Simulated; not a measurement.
Reactions of C2H8GeSi, SMILES `[SiH3]C=[CH][GeH3]`.

Isolated molecules relaxed with PBE0-D4/def2-TZVP; ΔE leaves out vibrations. CCSD(T)/CBS adds triple-zeta CCSD(T) − MP2 to the extrapolated MP2 energy (def2 sets, frozen cores). This one scheme is used for every species, atoms too. For atomizations the MP2-based limit and the directly extrapolated one differ by several kJ/mol either way, and by 10 to 25 for some Ge, Se and Sn compounds, so smaller differences from it don't rank the levels. Double bonds are as drawn, so ΔE can hold a change between cis and trans. Functionals use def2-TZVPP. Open shells (•) are unrestricted, without spin–orbit coupling. Spin–orbit coupling would lower the free atoms: a little for C, Si; clearly for Ge. For Ge outer-core shells are correlated without core-valence functions, so the limit isn't a true one: a few kJ/mol of doubt a bond, and 10 to 20 or more in all where bonds break to atoms. Scalar relativity is left out up to krypton. Each species was taken in one conformer, which may not be the lowest.

```tsv
reaction	r2SCAN-D4 (kcal/mol)	PBE-D4 (kcal/mol)	B2PLYP (kcal/mol)	MP2/CBS(def2) (kcal/mol)
`[SiH3]/C=[CH]/[GeH3]` + `B1B[SiH2]1` → `[SiH3]B1B[SiH2]1` + `C=[CH][GeH3]`	-5.3	-5.7	-4.8	-5.0
`[SiH3]/C=[CH]/[GeH3]` → `C=C[SiH3]` + `[GeH2]`	40.3	36.9	35.1	42.0
`[SiH3]/C=[CH]/[GeH3]` + `C#CS` → `C#CS[SiH3]` + `C=[CH][GeH3]`	-14.5	-14.1	-14.1	-15.4
`[SiH3]/C=[CH]/[GeH3]` → 2 C• + Ge• + 8 H• + Si•	953.8	955.3	942.1	954.0
`[SiH3]/C=[CH]/[GeH3]` + `[SiH3]OCS` → `[SiH3]OCS[SiH3]` + `C=[CH][GeH3]`	-13.6	-13.3	-12.7	-14.1
`[SiH3]/C=[CH]/[GeH3]` + `CBC` → `C[B](C)[GeH3]` + `C=C[SiH3]`	-2.4	-3.2	-1.0	-0.9
`[SiH3]/C=[CH]/[GeH3]` + `C#CC=S` → `[SiH3]C#CC=S` + `C=[CH][GeH3]`	-10.2	-9.3	-10.3	-9.9
`[SiH3]/C=[CH]/[GeH3]` + `CC#CS` → `CC#C[S][GeH3]` + `C=C[SiH3]`	-15.8	-15.4	-15.3	-15.5
`[SiH3]/C=[CH]/[GeH3]` + `O[SiH2]S` → `O[SiH2][S][GeH3]` + `C=C[SiH3]`	-14.8	-14.4	-14.0	-14.7
`[SiH3]/C=[CH]/[GeH3]` + `[SiH3]N[SiH3]` → `[SiH3][N]([SiH3])[GeH3]` + `C=C[SiH3]`	-5.6	-4.7	-5.5	-6.6
```

Task: Give the CCSD(T)/CBS values in the same order. (An estimate is asked.)

Result: The calculation gave: -5.1, 37.9, -14.2, 955.3, -13.4, -1.8, -9.4, -14.6, -14.1, -6.3 kcal/mol.

Largest T1 diagnostic: 0.016, for `C#CC=S`.

Wall-clock times of runs on species here (3 to 13 atoms): PBE-D4/def2-TZVPP single point (20 runs), 0.6 to 6.5 s each on 2 to 4 threads; PBE0-D4/def2-TZVPP single point (20 runs), 0.55 to 7 s each on 2 to 4 threads; r2SCAN-D4/def2-TZVPP single point (20 runs), 1.2 to 13 s each on 2 to 4 threads; PBE0-D4/def2-TZVP relaxation (20 runs), 2.7 s to 2.6 min each on 2 to 4 threads; CCSD(T)/def2-TZVPP single point (20 runs), 1.2 s to 5.2 min each on 2 to 4 threads, plus one NVIDIA H100 GPU for one of the runs; PBE0-D4/def2-TZVP vibrational analysis (18 runs), 3 s to 4.7 min each on 2 to 4 threads. They ran on various AMD EPYC, Arm Neoverse and Intel Xeon processors (where recorded). Some hosts and some GPUs were shared, and the program was a development build.
